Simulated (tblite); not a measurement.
Species: C6H12Si.
Bonds: C1–C2 (triple), C2–C3, C3–C4, C4–Si5, Si5–C6, Si5–C7. Hydrogens: H8 on C1; H9, H10 on C3; H11, H12 on C4; H13 on Si5; H14, H15, H16 on C6; H17, H18, H19 on C7.

The geometry is computed with GFN2-xTB (gas phase).

Problem. What internal coordinates does the optimisation give?

Solution. 
```
                   bond  length (Å)
                  C1≡C2       1.197
                  C2–C3       1.449
                  C3–C4       1.532
                 C4–Si5       1.909
         Si5–C6, Si5–C7       1.902
                  C1–H8       1.049
          C3–H9, C3–H10       1.093
         C4–H11, C4–H12       1.092
                Si5–H13       1.476
C6–H14 and 5 like bonds       1.086
```

Bonds in one row agree within 0.01 Å and their mean is given. A selection of angles:
```
     angle  degrees
  C2–C1–H8    179.0
  C1–C2–C3    177.8
  C2–C3–C4    111.2
  C2–C3–H9    108.8
  C4–C3–H9    110.0
 H9–C3–H10    108.0
 C3–C4–Si5    113.0
 C3–C4–H11    108.6
Si5–C4–H11    110.4
H11–C4–H12    106.2
 C4–Si5–C6    108.8
C4–Si5–H13    108.9
 C6–Si5–C7    109.6
C6–Si5–H13    109.9
Si5–C6–H14    111.6
H14–C6–H15    107.5
```

Dihedral angles: C2–C3–C4–Si5 -179° (antiperiplanar); C3–C4–Si5–C6 176° (antiperiplanar). The mirror-image conformer, all signs reversed, is as good.

Si5 (SiH silicon) is tetrahedral (angles from 108.8° to 110.2°). The 3 C–C bonds span 1.197 Å (C1≡C2, drawn triple) to 1.532 Å (C3–C4, drawn single), a spread of 0.335 Å.

Point group: C1 (no symmetry element, even within 0.4 Å). Its GFN2-xTB frequencies are all real (lowest 43 cm⁻¹). One conformer, not necessarily the lowest.

Hardware: Arm Neoverse N1, one thread, shared host with 64 logical CPUs at a one-minute load of 60. Cost: 0.32 s wall. These figures are those of the optimisation.
